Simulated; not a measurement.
Ionisation ladder of cerium, from Ce XLV to Ce LVIII. Each ion is in the ground configuration listed by NIST, and IE = E(next ion) - E(this ion), with E = 0 for the bare nucleus. All-electron calculation, scalar-relativistic Kohn-Sham, PBE, spin-unpolarised, spherical densities, point nucleus. Program: a radial shooting solver on a logarithmic mesh with Libxc functionals.

species,configuration,E (hartree),"IE, Delta-SCF (eV)",-e(HOMO) (eV),HOMO,<r> HOMO (bohr),"IE, NIST (eV)",kind,error (eV)
Ce XLV,[Ne] 3s2 3p2,-7042.6539,3500.0,3454.1,3p,0.244,3570,theory,-70.0
Ce XLVI,[Ne] 3s2 3p1,-6914.0326,3594.0,3548.0,3p,0.242,3672,theory,-78.0
Ce XLVII,[Ne] 3s2,-6781.9572,3881.0,3836.9,3s,0.248,3865,theory,+16.0
Ce XLVIII,[Ne] 3s1,-6639.3331,3971.1,3926.6,3s,0.247,3963,theory,+8.1
Ce XLIX,[Ne],-6493.3981,9177.9,9052.0,2p,0.0903,9020,theory,+157.9
Ce L,[He] 2s2 2p5,-6156.1172,9437.5,9310.4,2p,0.0896,9269,theory,+168.5
Ce LI,[He] 2s2 2p4,-5809.2955,9699.1,9570.9,2p,0.0889,9545,theory,+154.1
Ce LII,[He] 2s2 2p3,-5452.8609,9962.3,9833.1,2p,0.0882,9803,theory,+159.3
Ce LIII,[He] 2s2 2p2,-5086.7542,10226.6,10096.8,2p,0.0876,10542,theory,-315.4
Ce LIV,[He] 2s2 2p1,-4710.9350,10491.2,10361.2,2p,0.0870,10840,theory,-348.8
Ce LV,[He] 2s2,-4325.3910,11249.4,11139.5,2s,0.0998,11210,theory,+39.4
Ce LVI,[He] 2s1,-3911.9815,11466.9,11360.9,2s,0.0993,11459.9,theory,+7.0
Ce LVII,[He],-3490.5816,47052,46581,1s,0.0244,46840.3,theory,+211.5
Ce LVIII,1s1,-1761.4578,47932,47516,1s,0.0243,47965.9,theory,-34.2

Reference values: NIST Atomic Spectra Database (exp. = measured, semi-emp. = semi-empirical, theory = theoretical value adopted there). The ionisation energy per charge of the ion left behind rises most, in proportion, at Ce LVII ([He]), from 204.77 to 825.47 eV. Spin polarisation and multiplet splitting are left out, so open shells lie too high by an amount that depends on their filling. Spin-orbit splitting is averaged out at the scalar-relativistic level. Nuclear size, the Breit interaction and QED, all absent here, shift the 1s and 2s values of heavy ions.

Beside tabulated values, note that spin-unpolarised runs miss the spin-polarisation part of the exchange energy of open shells.

Time and hardware: 14 timed runs behind this needed 0.02 to 0.06 s of wall time each (median 0.04 s), on one thread (processor not recorded).
